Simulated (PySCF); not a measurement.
PySCF input (M06-2X/def2-TZVPD):

```python
from pyscf import gto, scf, dft

mol = gto.M(
    atom='''
    Na   -0.00000000   -0.00000000   -0.86720303
    F     0.00000000    0.00000000    1.05991481
    ''',
    basis='def2-tzvpd',
    charge=0,
    spin=2,
    symmetry='C2v',
    verbose=4,
)

mf = dft.UKS(mol, xc='m062x').density_fit(auxbasis='def2-universal-jkfit')
mf.grids.level = 4
mf.conv_tol = 1e-9
mf.max_cycle = 100
mf.max_memory = 1500
mf.kernel()
if not mf.converged:
    mf = mf.newton()
    mf.kernel(mf.make_rdm1())
mf.analyze()
```

End of the output:

```
Extra cycle  E= -261.957657473939  delta_E= -2.38e-11  |g|= 1.36e-06  |ddm|= 1.75e-05
converged SCF energy = -261.957657473939  <S^2> = 2.0021496  2S+1 = 3.0014327
**** SCF Summaries ****
Total Energy =                        -261.957657473939321
Nuclear Repulsion Energy =              27.184919776924495
One-electron Energy =                 -420.624615244169945
Two-electron Energy =                  131.482037993306136
Two-electron Coulomb Energy =          156.229928059559171
DFT Exchange-Correlation Energy =      -24.747890066253039
HOMO-LUMO gap [eV] =                    -2.926577370603119
Wave-function symmetry = B2
alpha occupancy for each irrep:     A1   A2   B1   B2
                                     7    0    2    2
beta  occupancy for each irrep:     A1   A2   B1   B2
                                     6    0    2    1
**** MO energy ****
alpha MO #1 (A1 #1), energy= -39.1632497821243 occ= 1
alpha MO #2 (A1 #2), energy= -25.4141644647876 occ= 1
alpha MO #3 (A1 #3), energy= -2.41734495455258 occ= 1
alpha MO #4 (A1 #4), energy= -1.46270014070348 occ= 1
alpha MO #5 (B2 #1), energy= -1.29297100471367 occ= 1
alpha MO #6 (B1 #1), energy= -1.29253828244675 occ= 1
alpha MO #7 (A1 #5), energy= -1.29253368688721 occ= 1
alpha MO #8 (B2 #2), energy= -0.735085828236 occ= 1
alpha MO #9 (A1 #6), energy= -0.664259044448904 occ= 1
alpha MO #10 (B1 #2), energy= -0.656146425213529 occ= 1
alpha MO #11 (A1 #7), energy= -0.138967751088103 occ= 1
alpha MO #12 (B2 #3), energy= -0.00733577891975945 occ= 0
alpha MO #13 (B1 #3), energy= -0.00622087369132562 occ= 0
alpha MO #14 (A1 #8), energy= -0.00468719148378938 occ= 0
alpha MO #15 (B2 #4), energy= 0.0260286992455123 occ= 0
alpha MO #16 (B1 #4), energy= 0.0276519578614174 occ= 0
alpha MO #17 (A1 #9), energy= 0.0405443950718994 occ= 0
alpha MO #18 (A1 #10), energy= 0.0580412212101102 occ= 0
alpha MO #19 (A1 #11), energy= 0.0930781563935076 occ= 0
alpha MO #20 (B2 #5), energy= 0.134104434719712 occ= 0
alpha MO #21 (B1 #5), energy= 0.137675255496012 occ= 0
alpha MO #22 (A2 #1), energy= 0.187406586144636 occ= 0
alpha MO #23 (A1 #12), energy= 0.187452897869512 occ= 0
alpha MO #24 (B2 #6), energy= 0.200214817558009 occ= 0
alpha MO #25 (B1 #6), energy= 0.202256013199921 occ= 0
alpha MO #26 (A1 #13), energy= 0.221903926125135 occ= 0
alpha MO #27 (B2 #7), energy= 0.260357953064173 occ= 0
alpha MO #28 (B1 #7), energy= 0.262413308836035 occ= 0
alpha MO #29 (A1 #14), energy= 0.267928393127761 occ= 0
alpha MO #30 (A1 #15), energy= 0.343333361523797 occ= 0
alpha MO #31 (A2 #2), energy= 0.510672354476041 occ= 0
alpha MO #32 (A1 #16), energy= 0.511581492619229 occ= 0
alpha MO #33 (A1 #17), energy= 0.567078821517427 occ= 0
alpha MO #34 (B2 #8), energy= 0.611740911319213 occ= 0
alpha MO #35 (B1 #8), energy= 0.616335561390301 occ= 0
alpha MO #36 (B2 #9), energy= 0.69949359241412 occ= 0
alpha MO #37 (B1 #9), energy= 0.719522066766187 occ= 0
alpha MO #38 (A1 #18), energy= 0.765994275033869 occ= 0
alpha MO #39 (A1 #19), energy= 0.969592264612729 occ= 0
alpha MO #40 (A2 #3), energy= 1.04487163341663 occ= 0
alpha MO #41 (A1 #20), energy= 1.04487715491017 occ= 0
alpha MO #42 (B2 #10), energy= 1.12435815883313 occ= 0
alpha MO #43 (B1 #10), energy= 1.12604593974772 occ= 0
alpha MO #44 (A1 #21), energy= 1.12964869179101 occ= 0
alpha MO #45 (B2 #11), energy= 1.27768857285163 occ= 0
alpha MO #46 (B1 #11), energy= 1.2792067534295 occ= 0
alpha MO #47 (A1 #22), energy= 1.39740471759362 occ= 0
alpha MO #48 (A1 #23), energy= 2.16469782685802 occ= 0
alpha MO #49 (A2 #4), energy= 2.16711654076569 occ= 0
alpha MO #50 (B2 #12), energy= 2.23198503422098 occ= 0
alpha MO #51 (B1 #12), energy= 2.26602949682019 occ= 0
alpha MO #52 (A1 #24), energy= 2.39025881853445 occ= 0
alpha MO #53 (B2 #13), energy= 3.21563171270017 occ= 0
alpha MO #54 (B1 #13), energy= 3.27355483710996 occ= 0
alpha MO #55 (A1 #25), energy= 3.33167224701343 occ= 0
alpha MO #56 (A1 #26), energy= 3.9097727877381 occ= 0
alpha MO #57 (A1 #27), energy= 4.17201169665253 occ= 0
alpha MO #58 (A2 #5), energy= 5.79054375638701 occ= 0
alpha MO #59 (A1 #28), energy= 5.79054444387799 occ= 0
alpha MO #60 (B2 #14), energy= 5.8132213477852 occ= 0
alpha MO #61 (B1 #14), energy= 5.81423874931668 occ= 0
alpha MO #62 (A1 #29), energy= 5.88639668779673 occ= 0
alpha MO #63 (B2 #15), energy= 6.7318544327089 occ= 0
alpha MO #64 (B1 #15), energy= 6.73761769433258 occ= 0
alpha MO #65 (A1 #30), energy= 6.74669791886656 occ= 0
alpha MO #66 (A2 #6), energy= 6.75807559306261 occ= 0
alpha MO #67 (B2 #16), energy= 6.77292303002477 occ= 0
alpha MO #68 (B1 #16), energy= 6.82138004058254 occ= 0
alpha MO #69 (A1 #31), energy= 6.85250347321715 occ= 0
alpha MO #70 (A1 #32), energy= 8.24833653622736 occ= 0
alpha MO #71 (A2 #7), energy= 8.25903596084124 occ= 0
alpha MO #72 (B2 #17), energy= 8.30504345144312 occ= 0
alpha MO #73 (B1 #17), energy= 8.37514936297655 occ= 0
alpha MO #74 (A1 #33), energy= 8.43172094679742 occ= 0
alpha MO #75 (A1 #34), energy= 56.9154926347442 occ= 0
beta  MO #1 (A1 #1), energy= -39.1610024066758 occ= 1
beta  MO #2 (A1 #2), energy= -25.3906178878462 occ= 1
beta  MO #3 (A1 #3), energy= -2.41360984676881 occ= 1
beta  MO #4 (A1 #4), energy= -1.36234314047719 occ= 1
beta  MO #5 (B2 #1), energy= -1.29217164252369 occ= 1
beta  MO #6 (B1 #1), energy= -1.29202577957522 occ= 1
beta  MO #7 (A1 #5), energy= -1.28394617590334 occ= 1
beta  MO #8 (A1 #6), energy= -0.622901934182117 occ= 1
beta  MO #9 (B1 #2), energy= -0.616135542836155 occ= 1
beta  MO #10 (B2 #2), energy= -0.246517486645569 occ= 0
beta  MO #11 (A1 #7), energy= 0.0238738083486041 occ= 0
beta  MO #12 (A1 #8), energy= 0.0640787661680238 occ= 0
beta  MO #13 (B1 #3), energy= 0.0756092585467121 occ= 0
beta  MO #14 (B2 #3), energy= 0.078032626956255 occ= 0
beta  MO #15 (A1 #9), energy= 0.1023618981962 occ= 0
beta  MO #16 (B1 #4), energy= 0.117653740480105 occ= 0
beta  MO #17 (B2 #4), energy= 0.142872550631513 occ= 0
beta  MO #18 (A1 #10), energy= 0.17649491329292 occ= 0
beta  MO #19 (B1 #5), energy= 0.197250566506955 occ= 0
beta  MO #20 (B2 #5), energy= 0.211206669995812 occ= 0
beta  MO #21 (A1 #11), energy= 0.233590975682596 occ= 0
beta  MO #22 (A1 #12), energy= 0.292940652992916 occ= 0
beta  MO #23 (A2 #1), energy= 0.301253377894709 occ= 0
beta  MO #24 (B2 #6), energy= 0.318964010868261 occ= 0
beta  MO #25 (A1 #13), energy= 0.32722190065737 occ= 0
beta  MO #26 (B1 #6), energy= 0.333174015648673 occ= 0
beta  MO #27 (A1 #14), energy= 0.365403257951575 occ= 0
```
